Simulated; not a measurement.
Values are calculated unless marked as measured or tabulated.
Kinetic energies: the exact non-interacting value of the Kohn-Sham orbitals and orbital-free approximations, as 100 (|E| - |E exact|)/|E exact|, negative where the magnitude is too small. Species: Kr [Kr]; Ra2+ [Rn]; Fr4+ [Hg] 6p3; Am [Rn] 5f7 7s2; Mn+ [Ar] 3d5 4s1. Level of theory: non-relativistic Kohn-Sham, exchange-only PBE, spin-polarised, spherical densities, point nucleus (a radial shooting solver on a logarithmic mesh with Libxc functionals). Every spin shell is full or empty, so the densities are truly spherical. Functionals are evaluated on that one density, not self-consistently.

functional            Kr     Ra2+     Fr4+       Am      Mn+
exact (hartree)  2751.65  23092.3  22470.9  27694.4  1149.48
Thomas-Fermi       -5.87    -4.46    -4.48    -4.35    -6.62
TF + vW/9          -0.72    -0.65    -0.65    -0.64    -0.76
TF + vW/5          +3.40    +2.40    +2.41    +2.33    +3.93
APBEK              +0.11    +0.06    +0.06    +0.06    +0.09
revAPBEK           +0.33    +0.19    +0.19    +0.19    +0.37
Pearson            -1.06    -0.79    -0.80    -0.77    -1.33
LKT               +21.77   +15.36   +15.44   +14.93   +25.47
PG1               +17.20   +11.97   +12.03   +11.62   +20.31
DePristo-Kress     -0.08    -0.18    -0.18    -0.19    -0.08
Ernzerhof          -0.38    -0.45    -0.45    -0.45    -0.31

Time and hardware: 5 timed runs behind this took 0.18 to 0.37 s of wall time each (median 0.32 s), on one thread (processor not recorded).
